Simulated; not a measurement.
Consider the ligand exchange at the Sc–N bond: `C[N](C)[Sc]([F])[O][SiH3]` + H–F → `[F][Sc]([F])[O][SiH3]` + `CNC`.

Isolated molecules relaxed with PBE0-D4/def2-TZVP; ΔE leaves out vibrations. CCSD(T)/CBS is the MP2 limit (def2-TZVPP, def2-QZVPP) plus CCSD(T) − MP2 in def2-TZVPP, frozen cores. This one scheme is used for every species. DFT in def2-TZVPP. HSE06 is defined as in plane-wave codes. For Sc outer-core shells are correlated without core-valence functions, which leaves a few kJ/mol of doubt a bond. Scalar relativity is left out up to krypton. One conformer a species, not always the lowest.

```csv
level,ΔE (kcal/mol),difference from CCSD(T)/CBS
PBE-D4,-27.2,-1.4
B97M-V,-29.6,-3.8
CAM-B3LYP-D4,-30.2,-4.4
PBE,-29.1,-3.3
revPBE,-30.1,-4.3
HSE06,-29.2,-3.4
MP2/def2-SVP,-29.3,-3.5
CCSD(T)/def2-SVP,-29.2,-3.4
CCSD(T)/def2-TZVPP,-26.9,-1.1
HF/CBS(def2),-35.1,-9.3
CCSD(T)/CBS,-25.8,0
```

Largest T1 diagnostic among the species: 0.016.

The D4 term adds +2.9 kcal/mol with B3LYP and +1.7 kcal/mol with PBE0; it sums over pairs of atoms, weighted by their polarisabilities, and B3LYP, whose exchange is more repulsive, gets the larger term. Leaving LDA and LC-ωPBE aside and taking each functional with its dispersion term where it has one, the values, not all of them listed here, spread over 4.0 kcal/mol, from ωB97X-V to revPBE-D4. LDA lies +2.8 kcal/mol from PBE without D4. From BLYP to BHLYP (50 % exact exchange), in def2-TZVPP and without D4, ΔE moves by −0.9 kcal/mol.

B3LYP here is the variant with VWN-RPA as its local correlation; programs differ in this.

CCSD(T)/CBS has its own doubt, a few kJ/mol and more with outer-core shells, so smaller differences from it don't rank the levels.

Wall-clock times of runs on species here (2 to 16 atoms): CCSD(T)/def2-QZVPP single point, 0.75 s on 2 threads; PBE0-D4/def2-TZVP vibrational analysis (4 runs), 1.2 s to 3.4 min each on 2 to 4 threads, plus one NVIDIA H100 GPU for one of the runs. They ran on AMD EPYC 7R13 or Arm Neoverse V2 (where recorded). Some hosts and some GPUs were shared, and the program was a development build.
